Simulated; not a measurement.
`Cc1cc(C)on1` + H₂ → `Cc1ccon1` + CH₄ at 298.15 K and 1 bar (hydrogenolysis of a C–C bond).

Computed with an electronic-structure code on PBE0-D4/def2-TZVP structures; ΔE is electronic, products minus reactants. CBS: MP2 limit from def2 TZ/QZ plus the TZ coupled-cluster correction, frozen cores. This one scheme is used for every species.

```tsv
species	CCSD(T)/CBS energy (Eh)	H − E (kJ/mol)	S (J/(mol·K))
`Cc1cc(C)on1`	-324.30337	319.5	340.3
H₂	-1.17544	35.1	130.4
`Cc1ccon1`	-285.03350	242.4	304.6
CH₄	-40.46206	127.4	186.2
```

H − E and S are ideal-gas, rigid-rotor, harmonic terms from PBE0-D4/def2-TZVP. For small species the MP2-based limit differs from directly extrapolated CCSD(T) by up to some mEh (0.8 for H₂); such offsets cancel only in part. 1 Eh = 2625.50 kJ/mol, R = 8.31446 J/(mol·K).

Problem. By hand: ΔE, ΔH, ΔS and ΔG.

Solution. ΔE = (-285.03350) + (-40.46206) − (-324.30337) − (-1.17544) = -0.01675 Eh = -44.0 kJ/mol. Δ(H − E) = 242.4 + 127.4 − 319.5 − 35.1 = 15.2, so ΔH = -28.8 kJ/mol. ΔS = 304.6 + 186.2 − 340.3 − 130.4 = 20.1 J/(mol·K). ΔG = -28.8 − 298.15 × (20.1)/1000 = -34.8 kJ/mol.

Problem. By hand: the equilibrium constant, and the temperature at which ΔG would vanish if ΔH and ΔS stayed fixed.

Solution. log₁₀ K = −ΔG/(RT ln 10) = 6.1. ΔH and −TΔS have one sign here, so there is no such temperature.

ΔH outweighs TΔS. A doubt of 5 kJ/mol in ΔE shifts log₁₀ K by 0.9 here. These are equilibria of isolated gas molecules and say nothing of rates. Largest T1 diagnostic: 0.015 (customary marks: 0.02 for closed shells, 0.045 for open ones).

Wall-clock times of runs on species here (2 to 14 atoms): PBE0-D4/def2-TZVP relaxation (4 runs), 0.15 to 32 s each on 2 to 4 threads, plus one NVIDIA H100 GPU for one of the runs; PBE0-D4/def2-TZVP vibrational analysis (4 runs), 0.15 s to 2.7 min each on 2 to 4 threads, plus one NVIDIA H100 GPU for one of the runs. They ran on AMD EPYC 7R13 or Arm Neoverse V1 (where recorded). Some hosts and some GPUs were shared, and the program was a development build.
